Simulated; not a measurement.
The numbers below are computed, except where a source is named.
Yb9+, 61 electrons, occupied as [Kr] 4d9 4f11 5s2 5p3 (not the ground configuration). Level of theory: non-relativistic Kohn-Sham, PBE, spin-polarised, spherical densities, point nucleus; open shells are filled with parallel spins first (spin-orbit coupling, left out, can overturn this in heavy ions); relativity is left out, which matters for an element this heavy (a radial shooting solver on a logarithmic mesh with Libxc functionals).

Normalised radial functions P(r) = r R(r), r in bohr:

r	4f up	4f down	5p down
0.00108	0.0000	0.0000	0.0009
0.001237	0.0000	0.0000	0.0012
0.001417	0.0000	0.0000	0.0015
0.001624	0.0000	0.0000	0.0020
0.00186	0.0000	0.0000	0.0026
0.002131	0.0000	0.0000	0.0033
0.002442	0.0000	0.0000	0.0043
0.002797	0.0000	0.0000	0.0056
0.003205	0.0000	0.0000	0.0072
0.003672	0.0000	0.0000	0.0093
0.004207	0.0000	0.0000	0.0120
0.004819	0.0000	0.0000	0.0154
0.005521	0.0000	0.0000	0.0197
0.006377	0.0000	0.0000	0.0256
0.007306	0.0000	0.0000	0.0324
0.00837	0.0000	0.0000	0.0410
0.009589	0.0000	0.0000	0.0515
0.01099	0.0001	0.0001	0.0643
0.01259	0.0001	0.0001	0.0796
0.01442	0.0002	0.0002	0.0978
0.01652	0.0004	0.0004	0.1188
0.01893	0.0006	0.0006	0.1426
0.02169	0.0010	0.0010	0.1688
0.02484	0.0016	0.0016	0.1964
0.02846	0.0026	0.0027	0.2240
0.03261	0.0043	0.0043	0.2493
0.03736	0.0068	0.0068	0.2693
0.0428	0.0108	0.0108	0.2799
0.04904	0.0169	0.0170	0.2765
0.05618	0.0261	0.0262	0.2545
0.06437	0.0398	0.0400	0.2095
0.07375	0.0599	0.0600	0.1393
0.08449	0.0884	0.0887	0.0447
0.0968	0.1282	0.1286	-0.0686
0.1109	0.1823	0.1828	-0.1892
0.1271	0.2534	0.2542	-0.2996
0.1456	0.3441	0.3450	-0.3779
0.1668	0.4550	0.4562	-0.4014
0.1911	0.5851	0.5864	-0.3525
0.2189	0.7297	0.7311	-0.2251
0.2508	0.8808	0.8822	-0.0311
0.2873	1.0271	1.0281	0.1979
0.3292	1.1550	1.1551	0.4135
0.3771	1.2499	1.2495	0.5611
0.4321	1.2992	1.2986	0.5933
0.499	1.2931	1.2931	0.4749
0.5717	1.2324	1.2331	0.2281
0.655	1.1254	1.1267	-0.1079
0.7504	0.9837	0.9848	-0.4698
0.8597	0.8215	0.8216	-0.7880
0.985	0.6530	0.6516	-1.0040
1.128	0.4908	0.4885	-1.0840
1.293	0.3454	0.3433	-1.0272
1.481	0.2247	0.2239	-0.8641
1.697	0.1334	0.1340	-0.6463
1.944	0.0714	0.0725	-0.4271
2.228	0.0339	0.0349	-0.2462
2.552	0.0139	0.0146	-0.1218
2.924	0.0049	0.0052	-0.0509
3.35	0.0014	0.0015	-0.0175
3.838	0.0003	0.0004	-0.0049

4f up: eigenvalue -177.08 eV, 0 radial nodes, <r> = 0.611 bohr, 90 % of the charge inside 0.987 bohr. 4f down: eigenvalue -171.83 eV, 0 radial nodes, <r> = 0.611 bohr, 90 % of the charge inside 0.985 bohr. 5p down (empty): eigenvalue -156.97 eV, 3 radial nodes at r = 0.0893, 0.256, 0.629 bohr, <r> = 1.22 bohr, 90 % of the charge inside 1.74 bohr.

Run time: the calculation behind this took 0.15 s (wall time) on one thread (processor not recorded).
